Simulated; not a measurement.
Computed with an electronic-structure code on PBE0-D4/def2-TZVP structures; ΔE is electronic, products minus reactants. CBS: MP2 limit from def2 TZ/QZ plus the TZ coupled-cluster correction, frozen cores. DFT in def2-TZVPP. B3LYP here is the variant with VWN-RPA as its local correlation; programs differ in this. For Ge outer-core shells are correlated without core-valence functions, which leaves a few kJ/mol of doubt a bond. Scalar relativity is left out up to krypton.

Reaction (substitution at a C–Ge bond): `C#[C][GeH]([CH3])[CH3]` + `[SH][GeH]` → `C[S][GeH]` + `C#[C][GeH2][CH3]`

| level | ΔE (kcal/mol) |
| --- | --- |
| B3LYP-D4 | 7.8 |
| ωB97M-V | 8.7 |
| r2SCAN | 7.4 |
| SCS-MP2/def2-QZVPP | 8.4 |

Q: What does CCSD(T)/CBS give? (Best estimate.)

A: The calculation gave: +8.2 kcal/mol. The listed levels differ from it by -0.4, 0.5, -0.8, 0.2 kcal/mol.

Largest T1 diagnostic among the species: 0.015.

From PBE to PBE0 (25 % exact exchange), in def2-TZVPP and without D4, ΔE moves by +0.7 kcal/mol.

CCSD(T)/CBS has its own doubt, a few kJ/mol and more with outer-core shells, so smaller differences from it don't rank the levels.

Wall time of a run on species here: CCSD(T)/def2-QZVPP single point, 65 s. It ran on 2 threads (processor not recorded). Development build of the program.
